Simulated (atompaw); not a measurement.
Plane-wave convergence, PAW (atompaw) potential for uranium (U)

- Element: uranium
- Generator: atompaw 4.2.0.5
- Type: PAW
- Functional: PBE
- Relativity: scalar-relativistic
- Frozen core: [Xe] 4f14 5d10
- Valence charge: 14
- Reference configuration: 5f3 6s2 6p6 6d1 7s2 7p0
- Partial waves: 6s (bound); 7s (bound); 6p (bound); 7p (bound, empty); 6d (bound); 6d channel at 0.95 Ry; 5f (bound); 5f channel at 3.25 Ry
- Local potential: troulliermartins scheme with l = 4 at 1 Ry, radius 2.50 bohr
- Core correction: smooth core density matched at 1.35 bohr
- Augmentation charge: sinc compensation charge, radius 2.20 bohr; PAW radius 2.60 bohr; waves and projectors: bloechl

The pseudo-atom Hamiltonian at the reference potential is diagonalised in spherical Bessel functions j_l(qr) that vanish at 20 bohr, with q² up to the cutoff. All-electron valence levels (Ry): 6s -3.5176, 7s -0.3112, 6p -1.7080, 7p -0.0845, 6d -0.1709, 5f -0.2456.

Q: How do the lowest levels (Ry) of each channel move with the cutoff, and are there ghosts?

A:

```csv
cutoff (Ry),s #1,s #2,s #3,p #1,p #2,d #1,f #1,Σ f·Δε (mRy)
8,-3.4633,-0.3099,-0.0013,-1.5149,-0.0758,-0.1551,0.0930,2301.8
10,-3.4969,-0.3105,-0.0014,-1.6196,-0.0810,-0.1626,0.0926,1596.8
12,-3.5036,-0.3105,-0.0014,-1.6736,-0.0832,-0.1664,0.0910,1250.5
18,-3.5063,-0.3105,-0.0014,-1.7052,-0.0843,-0.1701,-0.0901,508.2
21,-3.5098,-0.3106,-0.0014,-1.7056,-0.0843,-0.1706,-0.1520,312.3
25,-3.5132,-0.3108,-0.0014,-1.7059,-0.0843,-0.1708,-0.2078,135.9
30,-3.5163,-0.3110,-0.0014,-1.7069,-0.0843,-0.1709,-0.2336,45.7
35,-3.5173,-0.3111,-0.0014,-1.7077,-0.0844,-0.1709,-0.2428,10.9
45,-3.5175,-0.3112,-0.0014,-1.7080,-0.0844,-0.1709,-0.2455,0.4
50,-3.5175,-0.3112,-0.0014,-1.7080,-0.0844,-0.1709,-0.2456,0.1
55,-3.5175,-0.3112,-0.0014,-1.7080,-0.0844,-0.1709,-0.2456,0.0
400,-3.5175,-0.3112,-0.0014,-1.7080,-0.0844,-0.1709,-0.2456,0.0
```

Result: no extra level below or beside the all-electron valence levels (s, p, d, f tested); 10 mRy is reached at 40 Ry and 1 mRy at 45 Ry.

Time and hardware: the atompaw run behind this took 11 s of wall time on one thread (processor not recorded).
